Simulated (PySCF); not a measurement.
Isomers of C9H7NSi, from PBE0-D3(BJ)/def2-SVP geometry optimisation, gas phase (PySCF 2.14.0). One conformer each, no zero-point energy, no frequencies.

Task: Which is lowest in electronic energy at this level?
A. `N#C[Si@H]1C=Cc2ccccc21`: A = 1785, B = 749.0, C = 586.9 MHz, dipole 4.25 D
B. `N#Cc1cccc2c1C=C[SiH2]2`: A = 1571, B = 877.7, C = 566.8 MHz, dipole 4.02 D
C. `N#Cc1ccc2c(c1)[SiH2]C=C2`: A = 2454, B = 611.5, C = 492.4 MHz, dipole 4.81 D
D. `N#CC1=CC2=CC=CC=C2[SiH2]1`: A = 2588, B = 617.4, C = 501.4 MHz, dipole 5.45 D
E. `N#Cc1cccc2c1[SiH2]C=C2`: A = 1363, B = 1023, C = 588.4 MHz, dipole 4.63 D
F. `N#Cc1ccc2c(c1)C=C[SiH2]2`: A = 2771, B = 583.9, C = 485.1 MHz, dipole 4.29 D

Result: A. That is `N#C[Si@H]1C=Cc2ccccc21`, 3.6 kcal/mol below the next.

```tsv
SMILES	mapped SMILES	E (Eh)	relative (kcal/mol)	relative (kJ/mol)	dipole (D)
N#C[Si@H]1C=Cc2ccccc21	[N:1]#[C:2][Si@H:3]1[CH:4]=[CH:5][c:6]2[cH:7][cH:8][cH:9][cH:10][c:11]21	-690.44325	0.0	0.0	4.25
N#CC1=Cc2ccccc2[SiH2]1	[N:1]#[C:2][C:3]1=[CH:4][c:5]2[cH:6][cH:7][cH:8][cH:9][c:10]2[SiH2:11]1	-690.43749	3.6	15.1	5.45
N#Cc1cccc2c1C=C[SiH2]2	[N:1]#[C:2][c:3]1[cH:4][cH:5][cH:6][c:7]2[c:8]1[CH:9]=[CH:10][SiH2:11]2	-690.43307	6.4	26.7	4.02
N#Cc1cccc2c1[SiH2]C=C2	[N:1]#[C:2][c:3]1[cH:4][cH:5][cH:6][c:7]2[c:8]1[SiH2:9][CH:10]=[CH:11]2	-690.43293	6.5	27.1	4.63
N#Cc1ccc2c(c1)[SiH2]C=C2	[N:1]#[C:2][c:3]1[cH:4][cH:5][c:6]2[c:7]([cH:8]1)[SiH2:9][CH:10]=[CH:11]2	-690.43275	6.6	27.6	4.81
N#Cc1ccc2c(c1)C=C[SiH2]2	[N:1]#[C:2][c:3]1[cH:4][cH:5][c:6]2[c:7]([cH:8]1)[CH:9]=[CH:10][SiH2:11]2	-690.43181	7.2	30.0	4.29
```

Time and hardware: 6 timed runs behind this (PBE0-D3(BJ)/def2-SVP geometry optimisation; inputs of 18 atoms) took 2.2 to 5.7 min of wall time each (median 2.8 min), on one thread of Arm Neoverse N1 or Arm Neoverse V2. The hosts were shared, so the times are rough.
